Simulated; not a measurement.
A set of 12 reactions (redistribution), with CCSD(T)/CBS values in kJ/mol:

```tsv
reaction	ΔE
`F[Si](F)(Cl)Cl` + `OB[SiH3]` → `OB[Si](F)(F)Cl` + `[SiH3]Cl`	-2.4
`F[Si](F)(Cl)Cl` + `C=C[Si@H](O)[Si@@H](O)Cl` → `C=C[Si](F)(Cl)Cl` + `O[Si@H](Cl)[Si@@H](O)F`	-13.5
`[CH3][Ga]([SH])[CH2]F` + `[OH][Ga]([OH])[Br]` → `[CH3][Ga]([SH])[Br]` + `[OH][Ga]([OH])[CH2]F`	-19.8
`C[Se][Ti]([OH])([F])[Cl]` + `[F][Zr]([F])([Cl])[SeH]` → `C[Se][Zr]([F])([F])[Cl]` + `[OH][Ti]([F])([Cl])[SeH]`	5.0
`B[Si](O)(F)[SiH3]` + `O[Si]1(Cl)CN1` → `B[Si]1(O)CN1` + `O[Si](F)([SiH3])Cl`	-22.8
`CO[SiH](N)F` + `C=C[Si](O)(O)O` → `C=C[SiH](F)OC` + `N[Si](O)(O)O`	0.9
`OB(F)[NH][AlH2]` + `C[O][MgH]` → `OB[NH][AlH2]` + `C[O][Mg][F]`	-33.6
`C[SiH2][O][ZnH]` + `CB(C)[SiH2]N` → `C[B](C)[ZnH]` + `C[SiH2]O[SiH2]N`	-46.6
`C=C[SiH](F)[GeH3]` + `[F][Al]1[BH][CH2]1` → `C=C[SiH2][GeH3]` + `F[CH]1[BH][Al]1[F]`	225.0
`C[O][Al]([OH])[SH]` + `O[SiH]([SiH3])[GeH3]` → `C[O][Al]([OH])[SiH3]` + `O[SiH](S)[GeH3]`	31.4
`N[SiH](F)[SiH2]O` + `C[SiH](N)NC#N` → `N#CN[SiH2]O` + `C[Si@H](N)[Si@@H](N)F`	4.2
`C[O][Al]1[CH2][O]1` + `C[SiH](F)C#N` → `[CH3][Al]1[CH2][O]1` + `CO[SiH](F)C#N`	5.9
```

Program: an electronic-structure code. Geometries: PBE0-D4/def2-TZVP. ΔE: electronic, gas phase. CCSD(T)/CBS adds triple-zeta CCSD(T) − MP2 to the extrapolated MP2 energy (def2 sets, frozen cores). This one scheme is used for every species. Functionals use def2-TZVPP. B3LYP here is the variant with VWN-RPA as its local correlation; programs differ in this. Elements past krypton have def2 core potentials. For Br, Ga, Ge, Mg, Se, Ti, Zr outer-core shells are correlated without core-valence functions, which leaves a few kJ/mol of doubt a bond. Scalar relativity is left out up to krypton. Each species was taken in one conformer, which may not be the lowest. Close contacts that the SMILES don't draw, and that count in the energies: H···Zr 2.72 Å in `C[Se][Zr]([F])([F])[Cl]`.

(1) Give the mean, mean absolute and largest difference (level minus CCSD(T)/CBS, kJ/mol) for: r2SCAN-D4, PBE0-D4, B2PLYP, PBE, r2SCAN, PBE0, B3LYP, HF/def2-TZVPP, MP2/def2-TZVPP, SCS-MP2/def2-TZVPP, CCSD(T)/def2-TZVPP, MP2/def2-QZVPP, HF/CBS(def2), MP2/CBS(def2). (Best estimate.)

The largest T1 diagnostic in the set is 0.023, for `[OH][Ti]([F])([Cl])[SeH]` (customary mark 0.02).

CCSD(T)/CBS is a level of theory with its own doubt, and the functionals carry their triple-zeta basis error, so these figures describe this set and don't rank the functionals.

## Answers

(1) The calculation gave: 
```csv
level,mean,mean absolute,largest
r2SCAN-D4,0.0,3.2,-13.5
PBE0-D4,-0.9,3.5,-20.0
B2PLYP,-0.7,2.4,-8.7
PBE,-3.0,5.4,-33.1
r2SCAN,0.0,3.3,-13.5
PBE0,-0.9,3.7,-19.9
B3LYP,-1.7,4.2,-16.9
HF/def2-TZVPP,3.0,5.6,25.7
MP2/def2-TZVPP,0.2,1.2,2.6
SCS-MP2/def2-TZVPP,0.3,1.5,3.0
CCSD(T)/def2-TZVPP,0.7,2.3,10.0
MP2/def2-QZVPP,-0.2,1.8,-7.9
HF/CBS(def2),3.1,5.2,19.5
MP2/CBS(def2),-0.5,2.4,-10.3
```

Wall times of runs on species here (5 to 15 atoms): PBE0-D4/def2-TZVPP single point (47 runs), 0.9 to 8.5 s each on 2 to 4 threads, plus one NVIDIA H100 GPU for 6 of the runs; MP2/def2-QZVPP single point (42 runs), 3.9 to 34 s each on 2 to 4 threads, plus one NVIDIA H100 GPU for 6 of the runs; PBE0-D4/def2-TZVP relaxation (47 runs), 5.5 s to 2.2 min each on 2 to 4 threads, plus one NVIDIA H100 GPU for 9 of the runs; PBE0-D4/def2-TZVP vibrational analysis (32 runs), 13 s to 3.7 min each on 2 to 4 threads, plus one NVIDIA H100 GPU for 4 of the runs. They ran on various AMD EPYC, Arm Neoverse and Intel Xeon processors (where recorded). Some hosts and some GPUs were shared, so the times are rough. The program was a development build.
